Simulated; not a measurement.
Basis-set series for CH7AsBNO. The species carries charge 0 and has multiplicity 1. The bonds changed during the relaxation, so this is another structure than the one it started from. The structure was optimised at the PBE0-D4/def2-TZVP level. It is one conformer, not always the lowest.

```xyz
12

B     1.093    0.291    0.609
C    -0.332   -0.370    1.099
As   -1.198    0.765   -0.204
N     0.604    0.532   -0.946
O    -2.099   -0.357   -1.262
H     1.239    1.412    1.058
H     2.096   -0.377    0.676
H    -0.452   -1.427    0.838
H    -0.662   -0.209    2.123
H     1.003    1.310   -1.457
H     0.654   -0.298   -1.528
H    -1.945   -1.272   -1.006
```

```json
{"functional": "PBE0-D4", "basis": "def2-SVP", "functions": "123", "energy (Eh)": "-2432.12138", "HOMO (eV)": "-6.93", "LUMO (eV)": "-0.29"}
{"functional": "PBE0-D4", "basis": "def2-QZVPP", "functions": "527", "energy (Eh)": "-2432.69564", "HOMO (eV)": "-7.02", "LUMO (eV)": "-0.68"}
{"functional": "ωB97M-V", "basis": "def2-SVP", "functions": "123", "energy (Eh)": "-2432.39727", "HOMO (eV)": "-9.09", "LUMO (eV)": "1.69"}
{"functional": "ωB97M-V", "basis": "def2-QZVPP", "functions": "527", "energy (Eh)": "-2432.97851", "HOMO (eV)": "-9.20", "LUMO (eV)": "0.91"}
```

Task: Give the rows for def2-TZVPP. (Best estimate.)

Result: the program gave:
```json
{"functional": "PBE0-D4", "basis": "def2-TZVPP", "functions": "270", "energy (Eh)": "-2432.63546", "HOMO (eV)": "-7.00", "LUMO (eV)": "-0.55"}
{"functional": "ωB97M-V", "basis": "def2-TZVPP", "functions": "270", "energy (Eh)": "-2432.92029", "HOMO (eV)": "-9.18", "LUMO (eV)": "1.26"}
```

Positive LUMOs are unbound and depend on the basis. Scalar relativity is left out up to krypton.

Wall-clock times of runs on this molecule (12 atoms): PBE0-D4/def2-SVP single point, 1.2 s; wB97M-V/def2-SVP single point, 3.2 s; PBE0-D4/def2-QZVPP single point, 8.5 s; B97M-V/def2-TZVPP single point, 10 s; wB97M-V/def2-QZVPP single point, 20 s; PBE0-D4/def2-TZVP vibrational analysis, 2.8 min. They ran on 4 threads of Intel Xeon Platinum 8488C. The hosts were shared, so the times are rough. The program was a development build.
